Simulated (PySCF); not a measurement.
A parent and its derivatives

Computed with PySCF 2.14.0, density-fitted response routines, TDDFT PBE0/def2-SVPD, vertical, gas phase, core orbitals frozen in the response. Geometries: PBE0-D3(BJ)/def2-SVP; one conformer of each isolated species. Triplets are in the Tamm–Dancoff approximation.

Parent: ZnMe2(tmeda), `C[N]1(C)CC[N](C)(C)->[Zn]<-1([CH3])[CH3]`, with lowest singlet excitation energy 5.30 eV, lowest triplet energy 5.17 eV, S1–T1 gap 0.13 eV, mean static polarisability 142.9 au, HOMO–LUMO gap 6.15 eV, HOMO energy -5.80 eV. Its spectrum: 234 nm (f 0.043); 219 nm (f 0.007); 216 nm (f 0.000); 210 nm (f 0.012); 207 nm (f 0.081).

Shifts from the parent:

```json
{"change": "chelate: tmeda to dadMe", "SMILES": "C[N]1=CC=[N](C)->[Zn]<-1([CH3])[CH3]", "Δ S1 (eV)": "-2.95", "Δ T1 (eV)": "-3.29", "Δ S1−T1 (eV)": "+0.35", "Δ α (au)": "-13.3", "Δ gap (eV)": "-3.04", "Δ HOMO (eV)": "+0.09"}
{"change": "chelate: tmeda to bpy", "SMILES": "[CH3][Zn]1([CH3])<-[n]2ccccc2-c2cccc[n]->12", "Δ S1 (eV)": "-2.91", "Δ T1 (eV)": "-2.97", "Δ S1−T1 (eV)": "+0.06", "Δ α (au)": "+47.7", "Δ gap (eV)": "-3.01", "Δ HOMO (eV)": "+0.35"}
{"change": "chelate: tmeda to tn", "SMILES": "[CH3][Zn]1([CH3])<-[NH2]CCC[NH2]->1", "Δ S1 (eV)": "-0.41", "Δ T1 (eV)": "-0.38", "Δ S1−T1 (eV)": "-0.03", "Δ α (au)": "-35.1", "Δ gap (eV)": "-0.39", "Δ HOMO (eV)": "+0.14"}
{"change": "chelate: tmeda to en", "SMILES": "[CH3][Zn]1([CH3])<-[NH2]CC[NH2]->1", "Δ S1 (eV)": "-0.35", "Δ T1 (eV)": "-0.32", "Δ S1−T1 (eV)": "-0.03", "Δ α (au)": "-46.2", "Δ gap (eV)": "-0.32", "Δ HOMO (eV)": "+0.07"}
```

Task: Predict the same shifts for this change: chelate: tmeda to dth (`C[S]1CC[S](C)->[Zn]<-1([CH3])[CH3]`).

Result: Δ lowest singlet excitation energy +0.14 eV, Δ lowest triplet energy -0.01 eV, Δ S1–T1 gap +0.15 eV, Δ mean static polarisability 0.0 au, Δ HOMO–LUMO gap +0.21 eV, Δ HOMO energy -0.42 eV. Spectrum: 228 nm (f 0.004); 227 nm (f 0.012); 224 nm (f 0.000); 221 nm (f 0.023); 220 nm (f 0.009). S1 falls most with chelate: tmeda to dadMe (-2.95 eV), and it rises most with chelate: tmeda to dth (+0.14 eV). S1 is simply the lowest singlet of each species and needn't be the same kind of state throughout. Over these 5 changes the shifts of S1 and of the HOMO–LUMO gap correlate with r = 1.00.

Lowest levels of each derivative:
- `C[N]1=CC=[N](C)->[Zn]<-1([CH3])[CH3]`: 2.35 eV (f 0.062); 2.60 eV (f 0.017); 4.07 eV (f 0.000)
- `[CH3][Zn]1([CH3])<-[n]2ccccc2-c2cccc[n]->12`: 2.39 eV (f 0.044); 2.96 eV (f 0.009); 3.04 eV (f 0.011)
- `[CH3][Zn]1([CH3])<-[NH2]CCC[NH2]->1`: 4.89 eV (f 0.024); 5.26 eV (f 0.000); 5.33 eV (f 0.011)
- `[CH3][Zn]1([CH3])<-[NH2]CC[NH2]->1`: 4.95 eV (f 0.028); 5.33 eV (f 0.001); 5.36 eV (f 0.000)
- `C[S]1CC[S](C)->[Zn]<-1([CH3])[CH3]`: 5.43 eV (f 0.004); 5.47 eV (f 0.012); 5.55 eV (f 0.000)

Cost: 6 timed runs behind this (TDDFT PBE0/def2-SVPD; inputs of 21 to 33 atoms) took 28 s to 2.7 min of wall time each (median 91 s), on 2 threads of various AMD EPYC and Intel Xeon processors. The hosts were shared with other jobs, which can slow a run.
